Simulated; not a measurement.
**Worked example: the enthalpy of CH2BrF + C3H7Br → C2H5F + C2H4Br2**

Species: CH2BrF (bromofluoromethane) `FCBr`, singlet; C3H7Br `CC(C)Br`, singlet; C2H5F `CCF`, singlet; C2H4Br2 (1,1-dibromoethane) `CC(Br)Br`, singlet. The partners trade Br for CH3; both sit on C, so the bond types are kept.

Shapes, held fixed at every level: PBE0-D4/def2-TZVP. Programs: an electronic-structure code. The zero-point and thermal terms to 298 K, harmonic and unscaled (PBE0-D4/def2-TZVP), stand in the table.

At SPW92/def2-TZVPP; 1 Eh = 2625.50 kJ/mol:

```
species   energy (Eh)  H(298 K) − E (kJ/mol)  tabulated ΔfH (kJ/mol)
 CH2BrF  -2708.795128                   91.8                  -212.4
 C3H7Br  -2688.046751                  264.0                   -99.4
  C2H5F   -177.735521                  191.2                  -272.5
C2H4Br2  -5219.103872                  164.1                   -36.3
```

Q: Work out the reaction enthalpy at 298 K from the calculation and from the table of heats.

A: 
1. Electronic: (-177.735521) + (-5219.103872) − [(-2708.795128) + (-2688.046751)] = 0.002486 Eh = +6.5 kJ/mol.
2. Zero-point and thermal: (191.2) + (164.1) − [(91.8) + (264.0)] = -0.5 kJ/mol.
3. Computed ΔH = +6.0 kJ/mol.
4. From the heats of formation (Active Thermochemical Tables, CRC Handbook of Chemistry and Physics): (-272.5) + (-36.3) − [(-212.4) + (-99.4)] = +3.0 kJ/mol.
5. Computed less tabulated: +3.0 kJ/mol. Tabulated heats carry uncertainties of their own.

Relativity is left out for Br.

Run times: 8 timed runs behind this (inputs of 5 to 11 atoms) took 0.45 s to 2.5 min of wall time each (median 7.4 s), on 2 to 4 threads of Arm Neoverse V1 or Arm Neoverse V2 (where recorded). Launch command of the longest: `dft run in.yaml --threads 4 --pin off --events-out ev --progress --plain --max-ram 10444MiB`. Some hosts were shared, and the program was a development build.
